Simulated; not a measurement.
The numbers below are computed, except where a source is named.
Coulomb parameter of the 6d shell of the seaborgium ion Sg3+ in the model configuration [Rn] 5f14 6d1.5 7s1.5, as a second difference U = [E(n + 0.25) + E(n - 0.25) - 2 E(n)] / (0.25)^2 with all orbitals relaxed. "Bare": the charge of the atom changes with n. "Screened": the 7s shell takes up the change at fixed total charge, which measures U(6d,6d) + U(7s,7s) - 2 U(6d,7s). Code: a radial shooting solver on a logarithmic mesh with Libxc functionals. Model: Dirac Kohn-Sham, PBE, spin-unpolarised, spherical densities, point nucleus; open shells are shared between the two j in proportion to 2j + 1. Estimate both.

Answer. U(bare) = 10.859 eV, U(screened by 7s) = 0.414 eV.

Time and hardware: 5 timed runs behind this needed 0.25 to 0.26 s of wall time each (median 0.26 s), on one thread (processor not recorded).
